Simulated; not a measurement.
Results of a calculation; reference values are marked as such.
Correlation energies from several functionals, in hartree. Species: Se4+ [Ar] 3d10 4s2; Mo+ [Kr] 4d5; O6+ [He]; Am94+ 1s1. Level of theory: non-relativistic Kohn-Sham, exchange-only B88, spin-polarised, spherical densities, point nucleus (a radial shooting solver on a logarithmic mesh with Libxc functionals). Every spin shell is full or empty, so the densities are truly spherical. Functionals are evaluated on that one density, not self-consistently.

| functional | Se4+ | Mo+ | O6+ | Am94+ |
|---|---|---|---|---|
| PW92 | -2.8614 | -3.7953 | -0.18912 | -0.082797 |
| Wigner | -1.6152 | -2.0726 | -0.10850 | 0 |
| PBE | -1.4938 | -2.0704 | -0.047434 | -0.0059651 |
| PBEsol | -1.7120 | -2.3550 | -0.061244 | -0.0085679 |
| P86 | -1.7032 | -2.3467 | -0.070453 | -0.078775 |
| PW91 | -1.6296 | -2.2437 | -0.059529 | -0.013102 |
| AM05 | -2.6416 | -3.5245 | -0.16485 | -0.072105 |
| OP (B88) | -1.4624 | -1.9287 | -0.074707 | 0 |
| SCAN | -1.5048 | -2.0700 | -0.043572 | 0 |
| r2SCAN | -1.5160 | -2.0849 | -0.043572 | 0 |
| B95 | -1.8307 | -2.4969 | -0.069746 | 0 |
| Tao-Mo | -1.4298 | -1.9888 | -0.032945 | 0 |

Time and hardware: 4 timed runs behind this took 0.03 to 0.18 s of wall time each, on one thread (processor not recorded).
